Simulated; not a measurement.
Lr87+, configuration [Ne] 3s2 3p4.

Calculated with a radial shooting solver on a logarithmic mesh with Libxc functionals: non-relativistic Kohn-Sham, LB94 model potential, spin-polarised, spherical densities, point nucleus; open shells are filled with parallel spins first (spin-orbit coupling, left out, can overturn this in heavy ions); relativity is left out, which matters for an element this heavy.

Energy parts (hartree):
| part | energy |
|---|---|
| kinetic | 23238.5379 |
| electron-nucleus | -47951.0528 |
| Hartree | 1699.0167 |
(The LB94 potential has no energy functional, so no total or exchange-correlation energy is given.)

Orbitals (lengths in bohr, moments of r in powers of bohr; r(max) is where P^2 peaks; r(90%) holds 90 % of the orbital's charge):
orbital  occ.  eigenvalue (hartree)  r(90%)      <r>    r(max)  <1/r>
1s up       1             -4985.202  0.0260  0.01466  0.009743  102.5
1s down     1             -4985.199  0.0260  0.01466  0.009743  102.5
2s up       1             -1126.963  0.0922  0.06042   0.05226  24.70
2s down     1             -1126.906  0.0922  0.06044   0.05228  24.69
2p up       3             -1106.876  0.0817  0.05086   0.04037  24.70
2p down     3             -1106.603  0.0817  0.05088   0.04038  24.69
3s up       1             -472.3648   0.203   0.1410    0.1350  10.52
3s down     1             -471.5730   0.203   0.1409    0.1350  10.52
3p up       3             -464.4036   0.195   0.1322    0.1255  10.49
3p down     1             -463.7289   0.195   0.1321    0.1254  10.51

The highest occupied level is 3p down at -12618.7 eV. For comparison, the ionisation energy in NIST's Atomic Spectra Database is 13090 eV (theoretical). In exact Kohn-Sham theory the highest level is minus the ionisation energy, but local and semilocal functionals leave it too shallow, through self-interaction and a potential that decays too fast; potentials with the right tail come closer. Spin moment in Bohr magnetons: 2. The electron density at the nucleus is 7.902e+05 e/bohr^3.

Run time: the run behind this took 0.08 s of wall time on one thread (processor not recorded).
